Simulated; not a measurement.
Consider the substitution at a C–C bond: `CC(=N)CBr` + `OBS` → `CC(=N)SBO` + `CBr`.

Gas-phase electronic energies from the program, PBE0-D4/def2-TZVP geometries. CCSD(T)/CBS adds triple-zeta CCSD(T) − MP2 to the extrapolated MP2 energy (def2 sets, frozen cores). For Br outer-core shells are correlated without core-valence functions, which leaves a few kJ/mol of doubt a bond. Scalar relativity is left out up to krypton. Each species was taken in one conformer, which may not be the lowest.

```
    species  SCS-MP2/def2-TZVPP energy (Eh)
`CC(=N)CBr`                     -2744.98161
      `OBS`                      -499.47687
`CC(=N)SBO`                      -631.96239
      `CBr`                     -2612.49265
```

Question: Work out ΔE.

Answer: ΔE = (-631.96239) + (-2612.49265) − (-2744.98161) − (-499.47687) = 0.00344 Eh = +0.09 eV. CCSD(T)/CBS gives +0.09 eV.

Largest T1 diagnostic among the species: 0.014.

From PBE to PBE0 (25 % exact exchange), in def2-TZVPP and without D4, ΔE moves by +0.06 eV. In def2-TZVPP, CCSD(T) changes the Hartree–Fock value by −0.06 eV (the triples alone add −0.03 eV) and MP2 changes it by −0.08 eV.

Wall-clock times of runs on species here (5 to 12 atoms): PBE0-D4/def2-TZVPP single point (4 runs), 0.85 to 3.8 s each; CCSD(T)/def2-TZVPP single point (4 runs), 6 s to 5.2 min each. They ran on 2 to 4 threads of Arm Neoverse V1 or Arm Neoverse V2 (where recorded). Some hosts were shared with other jobs. The program was a development build.
